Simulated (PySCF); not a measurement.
Compound: C3H7BFP.
InChI=1S/C3H7BFP/c5-3-1-2-4-6/h3-4H2,6H3

Computed with PySCF 2.14.0, PBE0-D3(BJ)/def2-SVP geometry optimisation, gas phase.

Masses are those of the commonest isotopes; rigid-rotor values at the optimised geometry. 

Give the principal moments of inertia and the rotational constants in GHz.

Ia = 80.32, Ib = 498.61, Ic = 566.76 u·Å²; 505379 MHz·u·Å²/I gives 6292, 1014 and 891.7 MHz, that is A = 6.2917, B = 1.0136, C = 0.8917 GHz.

What kind of rotor is it?

A near-prolate asymmetric top: κ = (2 × 1014 − 6292 − 891.7)/(6292 − 891.7) = -0.95.

What does the inertial defect say?

Not planar: Δ = Ic − Ia − Ib = -12.17 u·Å². For a rigid frame Δ = −2 Σ m c², so Σ m c² = 6.09 u·Å² lies off the ab plane, practically all of it from hydrogen. The atom farthest from that plane is 1.10 Å away.

Where do the levels up to J = 3 lie, in MHz?

Above 0(0,0):
J = 1: 1(0,1) 1905, 1(1,1) 7183, 1(1,0) 7305
J = 2: 2(0,2) 5714, 2(1,2) 10872, 2(1,1) 11238, 2(2,1) 27072, 2(2,0) 27074
J = 3: 3(0,3) 11421, 3(1,3) 16404, 3(1,2) 17135, 3(2,2) 32788, 3(2,1) 32798, 3(3,1) 59484, 3(3,0) 59484
Those of J = 1 are B + C, A + C and A + B.

Which types of transition are allowed, and where do some lines up to J = 5 fall?

The dipole components are |μa| = 2.75 D, |μb| = 2.40 D, |μc| = 0.00 D; the mirror of this Cs structure is the ab plane, so μc vanishes by symmetry (the 0.03 D computed is a residue) and there are no c-type lines. Intensities carry the squares of the components, which stand as 1.00 : 0.76 (a : b). Some lines, for components of 0.1 D or more:

```csv
type,branch,"J(Ka,Kc)",MHz,lower level (cm⁻¹)
a,Q,"5(1,4) ← 5(1,5)",1828,1.100
b,R,"4(0,4) ← 3(1,3)",2618,0.547
b,Q,"2(1,1) ← 2(0,2)",5524,0.191
a,R,"3(2,2) ← 2(2,1)",5716,0.903
a,R,"4(0,4) ← 3(0,3)",7600,0.381
a,R,"4(1,3) ← 3(1,2)",7861,0.572
b,R,"2(1,2) ← 1(0,1)",8967,0.064
a,R,"5(2,4) ← 4(2,3)",9522,1.348
a,R,"5(3,3) ← 4(3,2)",9533,2.239
a,R,"5(1,4) ← 4(1,3)",9822,0.834
b,R,"5(1,5) ← 4(0,4)",13968,0.634
b,R,"3(2,2) ← 2(1,1)",21550,0.375
b,R,"3(2,1) ← 2(1,2)",21926,0.363
```

Not checked by PBE0-D3(BJ)/def2-SVP frequencies. No vibrational averaging or centrifugal distortion is included, and the geometry carries the error of its method. A rigid rotor knows nothing of internal rotation, which can split or shift real lines. Quadrupole hyperfine structure (11B) is left out.

The PBE0-D3(BJ)/def2-SVP geometry optimisation behind this (13 atoms in its input) needed 29 s of wall time on one thread of Arm Neoverse V2, with a peak memory of 0.53 GiB. The host was shared with other jobs.
